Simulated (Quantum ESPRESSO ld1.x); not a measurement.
Species: Fm IV. Configuration: [Rn] 5f11 (the NIST ground configuration). Calculated with ld1.x of Quantum ESPRESSO 7.5: Dirac Kohn-Sham, LDA (Slater exchange, VWN5 correlation), spin-unpolarised, spherical densities, point nucleus; open shells are shared between the two j in proportion to 2j + 1.

Radial electron density D(r) = 4 pi r^2 rho(r):

```
   r/bohr * D(r) (the largest magnitude, 197, reaches the edge; | marks zero)
0.0009367 |         *
  0.00109 |           *
  0.00128 |             *
  0.00149 |               *
 0.001748 |                  *
 0.002035 |                     *
 0.002369 |                         *
  0.00278 |                             *
 0.003237 |                                *
 0.003798 |                                    *
 0.004422 |                                       *
 0.005189 |                                          *
 0.006041 |                                            *
 0.007089 |                                             *
 0.008253 |                                            *
 0.009608 |                                           *
  0.01128 |                                         *
  0.01313 |                                        *
   0.0154 |                                      *
  0.01793 |                                       *
  0.02104 |                                         *
   0.0245 |                                             *
  0.02875 |                                                  *
  0.03347 |                                                     *
  0.03896 |                                                      *
  0.04572 |                                                   *
  0.05323 |                                               *
  0.06246 |                                            *
  0.07272 |                                             *
  0.08533 |                                                 *
  0.09934 |                                                     *
   0.1166 |                                                    *
   0.1357 |                                             *
    0.158 |                                      *
   0.1854 |                                  *
   0.2158 |                                     *
   0.2533 |                                        *
   0.2949 |                                     *
   0.3461 |                           *
   0.4029 |                   *
   0.4728 |              *
   0.5504 |             *
   0.6407 |             *
   0.7519 |           *
   0.8753 |        *
    1.027 |      *
    1.196 |    *
    1.403 |   *
    1.634 | *
    1.917 |*
    2.232 |*
    2.598 *
    3.049 *
     3.55 *
    4.165 *
    4.849 *
    5.691 *
```

D(r) has 4 maxima, at r = 0.00744, 0.0371, 0.105, 0.253 bohr, and minima at 0.0160, 0.0655, 0.184 bohr, inside which lie 2.13, 10.81, 30.33 electrons.

Run time: the run behind this took 1 s of wall time on one thread (processor not recorded).
